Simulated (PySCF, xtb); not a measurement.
C2H10FNSi2, SMILES [SiH2](CC)[Si@@H](N)F. One conformer was computed; it need not be the lowest.

Harmonic wavenumbers (cm⁻¹) from GFN2-xTB in xtb at its own minimum, in rising order: 19, 54, 84, 145, 157, 176, 220, 246, 268, 406, 430, 473, 568, 624, 688, 704, 722, 733, 748, 801, 826, 915, 976, 1019, 1078, 1243, 1290, 1421, 1486, 1512, 1514, 1526, 2143, 2183, 2271, 2958, 2975, 3008, 3029, 3037, 3476, 3515.

Question: What does PBE0-D3(BJ)/def2-SVP run with PySCF give at its own minimum? (The exact figures need the calculation; the answer reports its results.)

Answer: 39, 63, 76, 160, 197, 220, 247, 300, 328, 422, 444, 471, 580, 666, 700, 760, 774, 823, 868, 898, 930, 932, 984, 991, 1065, 1249, 1255, 1393, 1432, 1472, 1475, 1547, 2192, 2213, 2242, 3048, 3057, 3109, 3138, 3145, 3608, 3708. Paired by order, the mean absolute difference is 50 cm⁻¹ and the zero-point energies are 73.9 and 76.1 kcal/mol.
